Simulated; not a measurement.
Program: an electronic-structure code.

Input file:

```yaml
crystal:
  periodic: [false, false, false]
  atoms:
    - { symbol: Si, position_ang: [0.38156, -0.00722, -0.065529] }
    - { symbol: H, position_ang: [0.511106, -0.160836, 1.403517] }
    - { symbol: "N", position_ang: [1.994764, -0.029911, -0.689257] }
    - { symbol: H, position_ang: [2.683662, -0.695856, -0.363002] }
    - { symbol: H, position_ang: [2.197569, 0.278221, -1.631952] }
    - { symbol: H, position_ang: [-0.215911, 1.265028, -0.52307] }
    - { symbol: "N", position_ang: [-0.786539, -1.243284, -0.523451] }
    - { symbol: H, position_ang: [-0.591909, -2.201274, -0.246514] }
    - { symbol: H, position_ang: [-1.115485, -1.236477, -1.484969] }
    - { symbol: O, position_ang: [-2.896581, 0.052435, 1.063153] }
    - { symbol: H, position_ang: [-2.320988, -0.505543, 0.497942] }
    - { symbol: H, position_ang: [-2.715549, -0.274483, 1.956732] }
magnetization:
  spin_polarized: true
  initial_magnetization: 1
basis:
  gaussian: { orbitals: "6-31G*" }
hamiltonian:
  xc: b3lyp
  dispersion: d4
neb:
  order_check: false
  images: 1
  f_tol: 0.05
  max_iterations: 8
  climbing: false
  final_atoms:
    - { symbol: Si, position_ang: [-0.52272882, -0.11425132, -0.79543613] }
    - { symbol: H, position_ang: [0.07762162, 0.37362022, 2.50113244] }
    - { symbol: "N", position_ang: [1.08969088, -0.10805637, -0.18987692] }
    - { symbol: H, position_ang: [1.43600719, -0.87424653, 0.37438255] }
    - { symbol: H, position_ang: [1.54571366, 0.76373046, 0.04685647] }
    - { symbol: H, position_ang: [-0.62767951, 1.07318165, -1.67864882] }
    - { symbol: "N", position_ang: [-0.716265, -1.70111699, -1.45105974] }
    - { symbol: H, position_ang: [-1.62845371, -1.99712185, -1.77609584] }
    - { symbol: H, position_ang: [0.01766046, -2.07603346, -2.03975509] }
    - { symbol: O, position_ang: [-1.79033807, 0.12357661, 0.26224092] }
    - { symbol: H, position_ang: [-1.91888127, -0.59357378, 0.89971326] }
    - { symbol: H, position_ang: [0.16335157, 0.37109137, 3.24014689] }
  initial_path:
    images:
      - { positions_ang: [[0.38156, -0.00722, -0.065529], [0.511106, -0.160836, 1.403517], [1.994764, -0.029911, -0.689257], [2.683662, -0.695856, -0.363002], [2.197569, 0.278221, -1.631952], [-0.215911, 1.265028, -0.52307], [-0.786539, -1.243284, -0.523451], [-0.591909, -2.201274, -0.246514], [-1.115485, -1.236477, -1.484969], [-2.896581, 0.052435, 1.063153], [-2.320988, -0.505543, 0.497942], [-2.715549, -0.274483, 1.956732]] }
      - { positions_ang: [[0.00528641, -0.00400114, 0.00559933], [0.00360525, -0.02874315, 1.81542943], [1.72199214, -0.01891116, -0.59916675], [2.20791841, -0.94100443, -0.79203818], [2.23570211, 0.8944996, -0.75841858], [-0.6658113, 1.2031189, -0.46476728], [-0.87132571, -1.46895684, -0.62139912], [-1.41522707, -2.08716014, 0.04620776], [-0.83843898, -1.70461361, -1.65428686], [-1.87412133, 0.01285891, 0.62844264], [-2.42714373, -0.60154846, 0.0481758], [-0.9567372, -0.01473849, 1.73982179]] }
      - { positions_ang: [[-0.52272882, -0.11425132, -0.79543613], [0.07762162, 0.37362022, 2.50113244], [1.08969088, -0.10805637, -0.18987692], [1.43600719, -0.87424653, 0.37438255], [1.54571366, 0.76373046, 0.04685647], [-0.62767951, 1.07318165, -1.67864882], [-0.716265, -1.70111699, -1.45105974], [-1.62845371, -1.99712185, -1.77609584], [0.01766046, -2.07603346, -2.03975509], [-1.79033807, 0.12357661, 0.26224092], [-1.91888127, -0.59357378, 0.89971326], [0.16335157, 0.37109137, 3.24014689]] }
```

Run as:

```bash
$ dft run input.yaml --threads 1 --pin off --max-ram 2048MiB --backend cpu --events-out ev --progress --plain --runs-dir out
```

**Question.** Does this input run?

**Answer.** The program refused the input.

```
Error: a molecule whose nuclei and cores have a total charge of 44 cannot have a net charge of 0 together with 1 unpaired electrons
```

The B3LYP-D4/6-31G* path search behind this (12 atoms in its input) lasted 0.03 s of wall time on one thread of Arm Neoverse V2. The host was shared with other jobs. The program was a development build.
